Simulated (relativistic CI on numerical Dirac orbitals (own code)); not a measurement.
Calculated levels, Ra37+

Method of calculation: Dirac-Coulomb-Breit CI, orbitals from a KLI potential per configuration, model QED, unscaled Slater integrals (own radial code, finite nucleus).

Configurations in the expansion (outside the closed core [Ar] 3d10 4p6 4d10): 4s²4f⁵, 4s²4f⁴5s, 4s²4f⁴5p, 4s²4f³5s², 4s²4f³5s5p, 4s4f⁶, 4s²4f³5p², 4s²4f⁴6s. Levels of other configurations are missing.

The lowest level is 4s²4f⁵ ⁴G°5/2, with 36 % of that term; Hund's rules for 4s²4f⁵ give ⁶H° with J = 5/2, of which the calculation keeps J, while another term leads.

```
No.  Configuration  Term     J   E (eV)   %  Landé g  Lifetime (s)
  1         4s²4f⁵   ⁴G°   5/2   0.0000  36    0.628              
  2         4s²4f⁵   ⁶H°   7/2   6.5853  58    0.921      1.33e-04
  3         4s²4f⁵   ⁶H°   5/2   8.2320  30    0.947      1.38e-04
  4         4s²4f⁵   ⁶F°   3/2   8.8994  43    0.868      2.49e-04
  5         4s²4f⁵   ⁶F°   1/2  10.0051  58   -0.300      1.83e-02
  6         4s²4f⁵   ⁶H°   9/2  10.4744  57    1.035      5.55e-04
  7         4s²4f⁵   ²L°  15/2  11.6722  24    1.006              
  8         4s²4f⁵   ⁶H°  11/2  12.3505  36    1.060      6.35e-03
  9         4s²4f⁵   ⁶F°   7/2  12.8798  40    1.198      2.92e-04
 10         4s²4f⁵   ⁴I°  13/2  13.1886  26    1.051      2.91e-02
 11         4s²4f⁵   ⁶F°   9/2  15.4011  29    1.200      7.23e-04
 12         4s²4f⁵   ⁶F°   5/2  17.0730  47    1.208      6.69e-05
 13         4s²4f⁵   ⁴G°  11/2  17.6936  25    1.187      4.32e-04
 14         4s²4f⁵   ⁴I°   9/2  18.2773  38    0.972      5.57e-05
 15         4s²4f⁵   ⁴M°  15/2  18.4649  33    1.086      1.50e-04
 16         4s²4f⁵   ⁴P°   5/2  18.5829  20    1.090      5.63e-05
 17         4s²4f⁵   ⁴F°   3/2  18.8838  54    0.706      6.46e-05
 18         4s²4f⁵   ⁴K°  11/2  19.1949  35    1.057      1.20e-04
 19         4s²4f⁵   ⁶H°  13/2  19.2918  39    1.034      1.52e-04
 20         4s²4f⁵   ²P°   1/2  20.4464  62    0.331      6.44e-05
 21         4s²4f⁵   ⁴M°  17/2  20.5764  58    1.012      1.51e-04
 22         4s²4f⁵   ⁶P°   3/2  20.7321  37    1.775      3.92e-04
 23         4s²4f⁵   ⁴H°   7/2  21.1026  32    0.985      9.25e-05
 24         4s²4f⁵   ²G°   7/2  21.9740  32    0.957      6.58e-05
 25         4s²4f⁵   ⁴L°  15/2  23.0208  52    1.000      2.28e-04
 26         4s²4f⁵   ⁴H°   9/2  23.1311  35    1.019      2.25e-04
 27         4s²4f⁵   ⁴M°  19/2  23.1612  42    1.041      5.40e-03
 28         4s²4f⁵   ⁴I°   9/2  23.2542  27    1.048      9.18e-05
 29         4s²4f⁵   ²N°  21/2  23.7006  45    1.051      1.03e+00
 30         4s²4f⁵   ⁴H°  11/2  23.9776  27    1.085      2.36e-04
 31         4s²4f⁵   ²M°  17/2  24.2844  45    1.007      2.25e-02
 32         4s²4f⁵   ⁴K°  13/2  24.3607  56    0.967      2.54e-04
 33         4s²4f⁵   ²F°   5/2  24.3986  23    0.974      7.16e-05
 34         4s²4f⁵   ⁴I°  13/2  25.0371  33    1.068      1.61e-04
 35         4s²4f⁵   ⁴F°   5/2  25.2327  49    0.976      1.22e-04
 36         4s²4f⁵   ⁴P°   3/2  25.2412  29    1.287      1.45e-04
 37         4s²4f⁵   ⁴D°   7/2  25.6587  33    1.379      1.47e-04
 38         4s²4f⁵   ⁴F°   9/2  26.3234  26    1.082      9.28e-05
 39         4s²4f⁵   ²K°  15/2  26.6455  29    1.103      8.85e-05
 40         4s²4f⁵   ²I°  11/2  26.7093  27    1.041      1.23e-04
 41         4s²4f⁵   ⁴G°   5/2  27.4095  33    1.160      5.59e-05
 42         4s²4f⁵   ⁴I°  11/2  27.8780  36    1.014      4.92e-05
 43         4s²4f⁵   ⁴G°   7/2  28.0219  42    1.004      6.80e-05
 44         4s²4f⁵   ⁶H°  13/2  28.4562  31    1.059      4.59e-05
 45         4s²4f⁵   ⁴I°  11/2  28.5742  30    1.043      8.32e-05
 46         4s²4f⁵   ²P°   3/2  28.6139  22    1.355      1.42e-04
 47         4s²4f⁵   ⁴F°   7/2  28.9982  24    1.246      2.53e-04
 48         4s²4f⁵   ²K°  15/2  29.0489  32    1.066      8.00e-05
 49         4s²4f⁵   ⁴F°   9/2  29.2708  31    1.057      1.66e-04
 50         4s²4f⁵   ⁴D°   7/2  29.5456  18    1.167      5.79e-05
 51         4s²4f⁵   ⁴F°   5/2  29.9793  39    1.156      1.58e-04
 52         4s²4f⁵   ⁴K°  17/2  30.5149  53    1.088      7.91e-05
 53         4s²4f⁵   ⁴D°   3/2  30.5381  46    1.224      3.45e-05
 54         4s²4f⁵   ²H°  11/2  30.7623  36    1.066      8.14e-05
 55         4s²4f⁵   ²I°  13/2  30.9474  29    1.057      1.52e-04
 56         4s²4f⁵   ⁴G°   5/2  30.9840  51    0.814      4.02e-05
 57         4s²4f⁵   ⁴G°   9/2  31.4334  37    1.062      4.18e-05
 58         4s²4f⁵   ⁴M°  19/2  31.6718  51    1.042      9.16e-05
 59         4s²4f⁵   ⁴P°   1/2  31.9515  71    1.876      4.36e-05
 60         4s²4f⁵   ⁴K°  15/2  32.1096  54    1.050      8.16e-05
 61         4s²4f⁵   ⁴H°   7/2  32.1124  27    1.030      5.42e-05
 62         4s²4f⁵   ⁴H°   9/2  32.5160  29    1.064      5.53e-05
 63         4s²4f⁵   ²O°  21/2  32.8838  50    1.044      1.06e-04
 64         4s²4f⁵   ⁴L°  19/2  33.1051  54    1.063      8.04e-05
 65         4s²4f⁵   ⁴F°   9/2  33.2865  25    1.073      4.95e-05
 66         4s²4f⁵   ⁴G°  11/2  33.3702  30    1.102      6.65e-05
 67         4s²4f⁵   ⁴F°   7/2  33.5240  41    1.222      9.26e-05
 68         4s²4f⁵   ⁴H°  13/2  34.0970  42    1.077      7.48e-05
 69         4s²4f⁵   ²M°  17/2  34.0988  48    1.013      9.72e-05
 70         4s²4f⁵   ²F°   5/2  34.7012  27    1.021      4.67e-05
```

Energies count from the lowest computed level; ° marks odd parity; lifetimes are radiative, by E1, M1, E2, M2 decay to levels of this space only; some are left blank where a channel outside the calculation adds to the decay or the decay crosses a small, uncertain gap.

The mean weight of the leading LS term, summed over parents, in these 70 levels is 38 %, and that of the leading jj configuration (from the same eigenvectors) 72 %, so jj coupling describes them better and the LS labels are nominal.

At this charge energies of transitions that change n are usually good to better than 1 %, and those within a shell (Δn = 0) to a few per cent. Terms inside the open d or f shell come out 10 to 20 % too wide with unscaled integrals.

LS names give the leading component of a level, which can be under half, so a name can repeat, a term be missing and a line seem to break the LS rules.

Run time: the calculation behind this took 1 s of wall time on one thread (processor not recorded).
